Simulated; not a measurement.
Reactions of C$_{2}$H$_{2}$ClIn, SMILES `C#[C][InH][Cl]`.

Program: an electronic-structure code. Geometries: PBE0-D4/def2-TZVP. ΔE: electronic, gas phase. CCSD(T)/CBS adds triple-zeta CCSD(T) − MP2 to the extrapolated MP2 energy (def2 sets, frozen cores). This one scheme is used for every species, atoms too. Functionals use def2-TZVPP. B3LYP here is the variant with VWN-RPA as its local correlation; programs differ in this. No spin–orbit coupling; open shells (•) take unrestricted orbitals. Spin–orbit coupling would lower the free atoms: a little for C, Cl; strongly for In. Elements past krypton have def2 core potentials. For In outer-core shells are correlated without core-valence functions, so the limit isn't a true one: a few kJ/mol of doubt a bond, and 10 to 20 or more in all where bonds break to atoms. One conformer a species, not always the lowest.

```json
{"reaction": "`C#[C][InH][Cl]` + `O=CO` → `C#COC=O` + `[Cl][InH2]`", "B3LYP-D4 (kJ/mol)": "133", "HF/CBS(def2) (kJ/mol)": "150"}
{"reaction": "`C#[C][InH][Cl]` + NH₃ → `C#[C][InH][NH2]` + HCl", "B3LYP-D4 (kJ/mol)": "109", "HF/CBS(def2) (kJ/mol)": "126"}
{"reaction": "`C#[C][InH][Cl]` + `SS` → `C#CSS` + `[Cl][InH2]`", "B3LYP-D4 (kJ/mol)": "45", "HF/CBS(def2) (kJ/mol)": "74"}
{"reaction": "`C#[C][InH][Cl]` + `CCNC` → `CC[N](C)[InH][Cl]` + `C#C`", "B3LYP-D4 (kJ/mol)": "10", "HF/CBS(def2) (kJ/mol)": "42"}
{"reaction": "`C#[C][InH][Cl]` + `CC(C)N` → `CC(C)[NH][InH][Cl]` + `C#C`", "B3LYP-D4 (kJ/mol)": "5", "HF/CBS(def2) (kJ/mol)": "30"}
{"reaction": "`C#[C][InH][Cl]` + H–F → `[F][InH][Cl]` + `C#C`", "B3LYP-D4 (kJ/mol)": "-43", "HF/CBS(def2) (kJ/mol)": "-43"}
{"reaction": "`C#[C][InH][Cl]` → 2 C• + Cl• + 2 H• + In•", "B3LYP-D4 (kJ/mol)": "2047", "HF/CBS(def2) (kJ/mol)": "1493"}
{"reaction": "`C#[C][InH][Cl]` + `C=CC` → `C=C[CH2][InH][Cl]` + `C#C`", "B3LYP-D4 (kJ/mol)": "33", "HF/CBS(def2) (kJ/mol)": "59"}
{"reaction": "`C#[C][InH][Cl]` + H₂ → `[Cl][InH2]` + `C#C`", "B3LYP-D4 (kJ/mol)": "2", "HF/CBS(def2) (kJ/mol)": "-8"}
{"reaction": "`C#[C][InH][Cl]` + CH₃OH → `C[O][InH][Cl]` + `C#C`", "B3LYP-D4 (kJ/mol)": "-9", "HF/CBS(def2) (kJ/mol)": "7"}
```

Task: Give the CCSD(T)/CBS values in the same order. (Best estimate.)

Result: The calculation gave: 155, 105, 65, 5, 2, -31, 2084, 34, 11, -6 kJ/mol.

Largest T1 diagnostic: 0.016, for `O=CO`.

Wall-clock times of runs on species here (2 to 15 atoms): PBE0-D4/def2-TZVPP single point (21 runs), 0.05 to 12 s each on 2 to 4 threads, plus one NVIDIA H100 GPU for 2 of the runs; B3LYP-D4/def2-TZVPP single point (21 runs), 0.1 to 13 s each on 2 to 4 threads, plus one NVIDIA H100 GPU for 2 of the runs; PBE0-D4/def2-TZVP relaxation (21 runs), 0.15 s to 2.8 min each on 2 to 4 threads, plus one NVIDIA H100 GPU for 2 of the runs; PBE0-D4/def2-TZVP vibrational analysis (18 runs), 0.15 s to 4 min each on 2 to 4 threads. They ran on various AMD EPYC and Arm Neoverse processors (where recorded). Some hosts and some GPUs were shared with other jobs. The program was a development build.
